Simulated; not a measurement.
La(NMe2)3 (C₆H₁₈LaN₃). Charge 0, multiplicity 1. Geometry PBE-D4/def2-SVP, basis def2-TZVP.

```csv
run,HOMO (eV),LUMO (eV)
A,-5.13,-1.59
B,-4.34,-1.54
C,-4.78,-1.35
D,-5.31,-1.31
E,-4.17,-1.91
```

In the def2 sets La takes a core potential; there is no spin–orbit coupling. B3LYP takes the VWN-RPA correlation. Single mean-field runs in def2-TZVP are fitted with def2-universal-jkfit.

Problem. The runs used B3LYP, PBE, PBE0, r2SCAN, r2SCANh. Estimate which is which.

Solution. A B3LYP (20 % exact exchange); B r2SCAN (0 % exact exchange); C r2SCANh (10 % exact exchange); D PBE0 (25 % exact exchange); E PBE (0 % exact exchange). Exact exchange lowers occupied and raises empty levels; among semilocal functionals meta-GGAs tend to open the gap a little, and such runs are hard to tell apart. The gap grows from 2.26 eV (PBE) to 4.00 eV (PBE0).

Time and hardware: 5 timed runs behind this (inputs of 28 atoms) needed 3 to 4.6 s of wall time each (median 3.7 s), on one NVIDIA H100 GPU, with 2 threads of AMD EPYC 7R13. The hosts and some GPUs were shared, and the program was a development build.
